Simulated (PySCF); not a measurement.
C₃H₄O₃, SMILES O1COC1C=O.

Geometry optimised at r2SCAN-D4/def2-SVP. Other conformers were not sampled.

The numbers are results of SMD-ωB97X/def2-SVP in PySCF, not measurements.

Solvation free energies are E(SMD) − E(gas) at the gas-phase geometry, for 1 M in both phases. In vacuum the dipole moment is 2.56 D.

Problem. Estimate the solvation free energies in water, acetone, 2-propanol. (The exact figures need the calculation; the answer reports its results.)

Solution. 
```
solvent     ΔG(solv) (kcal/mol)  its non-electrostatic (CDS) part  dipole (D)
----------  -------------------  --------------------------------  ----------
water                      -6.3                               3.9        3.35
acetone                    -6.5                              -1.3        3.07
2-propanol                 -5.8                               2.5        3.23
```
